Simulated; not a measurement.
All-electron atom: Pu1.25+ in [Rn] 5f6 7s0.75 (fractional occupations, a model configuration).

Calculated with a radial shooting solver on a logarithmic mesh with Libxc functionals: Dirac Kohn-Sham, PBE, spin-unpolarised, spherical densities, finite nucleus; open shells are shared between the two j in proportion to 2j + 1; Fermi nuclear charge, rms radius 5.8948 fm.

Energy parts (hartree):
part                       energy
total                 -29669.3337
kinetic                36705.3251
electron-nucleus      -76891.7301
Hartree                11015.0248
exchange-correlation    -497.9535

Orbitals (lengths in bohr, moments of r in powers of bohr; r(max) is where P^2 peaks; r(90%) holds 90 % of the orbital's charge):
| orbital | occ. | eigenvalue (hartree) | <r^2> | <1/r> | r(max) | r(90%) | small-component weight |
|---|---|---|---|---|---|---|---|
| 1s1/2 | 2 | -4478.889 | 0.0002466 | 127.3 | 0.007818 | 0.0246 | 1.34e-01 |
| 2s1/2 | 2 | -843.6002 | 0.003618 | 32.34 | 0.04700 | 0.0867 | 3.17e-02 |
| 2p1/2 | 2 | -815.0567 | 0.002477 | 32.34 | 0.03331 | 0.0749 | 3.19e-02 |
| 2p3/2 | 4 | -658.4747 | 0.003639 | 23.36 | 0.04250 | 0.0888 | 2.67e-02 |
| 3s1/2 | 2 | -214.5967 | 0.02341 | 11.75 | 0.1328 | 0.211 | 1.09e-02 |
| 3p1/2 | 2 | -201.3772 | 0.02096 | 11.66 | 0.1227 | 0.202 | 1.09e-02 |
| 3p3/2 | 4 | -165.0960 | 0.02705 | 9.287 | 0.1409 | 0.229 | 9.36e-03 |
| 3d3/2 | 4 | -143.9482 | 0.02024 | 9.191 | 0.1081 | 0.204 | 9.26e-03 |
| 3d5/2 | 6 | -136.6732 | 0.02186 | 8.722 | 0.1130 | 0.211 | 8.88e-03 |
| 4s1/2 | 2 | -55.52174 | 0.1081 | 5.039 | 0.2951 | 0.443 | 3.99e-03 |
| 4p1/2 | 2 | -49.47999 | 0.1074 | 4.932 | 0.2907 | 0.445 | 3.90e-03 |
| 4p3/2 | 4 | -39.91879 | 0.1344 | 4.116 | 0.3258 | 0.497 | 3.31e-03 |
| 4d3/2 | 4 | -30.24749 | 0.1330 | 3.938 | 0.3132 | 0.503 | 3.10e-03 |
| 4d5/2 | 6 | -28.50032 | 0.1415 | 3.774 | 0.3232 | 0.518 | 2.96e-03 |
| 4f5/2 | 6 | -15.77716 | 0.1335 | 3.515 | 0.2735 | 0.523 | 2.62e-03 |
| 4f7/2 | 8 | -15.31334 | 0.1376 | 3.453 | 0.2779 | 0.530 | 2.56e-03 |
| 5s1/2 | 2 | -12.59811 | 0.4585 | 2.250 | 0.6099 | 0.904 | 1.31e-03 |
| 5p1/2 | 2 | -10.20690 | 0.4955 | 2.140 | 0.6259 | 0.945 | 1.21e-03 |
| 5p3/2 | 4 | -7.88678 | 0.6208 | 1.834 | 0.6980 | 1.06 | 1.01e-03 |
| 5d3/2 | 4 | -4.36927 | 0.7795 | 1.612 | 0.7503 | 1.21 | 8.08e-04 |
| 5d5/2 | 6 | -4.02425 | 0.8335 | 1.549 | 0.7737 | 1.25 | 7.62e-04 |
| 6s1/2 | 2 | -2.07757 | 2.259 | 0.9392 | 1.297 | 2.02 | 3.13e-04 |
| 6p1/2 | 2 | -1.38931 | 2.855 | 0.8284 | 1.416 | 2.30 | 2.47e-04 |
| 6p3/2 | 4 | -1.02635 | 3.842 | 0.6978 | 1.620 | 2.68 | 1.83e-04 |
| 7s1/2 | 0.75 | -0.37809 | 15.39 | 0.3385 | 3.273 | 5.34 | 4.47e-05 |
| 5f5/2 | 2.57143 | -0.37793 | 2.412 | 0.9850 | 0.9832 | 2.28 | 3.37e-04 |
| 5f7/2 | 3.42857 | -0.34031 | 2.633 | 0.9522 | 1.004 | 2.39 | 3.18e-04 |

The highest occupied level is 5f7/2 at -9.260 eV. The electron density at the nucleus is 7.245e+06 e/bohr^3. The density falls to 0.001 e/bohr^3 at r = 4.40 bohr. Summed over all electrons, <r^2> = 69.56 bohr^2, which gives a Langevin (diamagnetic) susceptibility term of -55.1 x 10^-6 cm^3/mol.

Run time: the calculation behind this needed 0.27 s on one thread (processor not recorded).
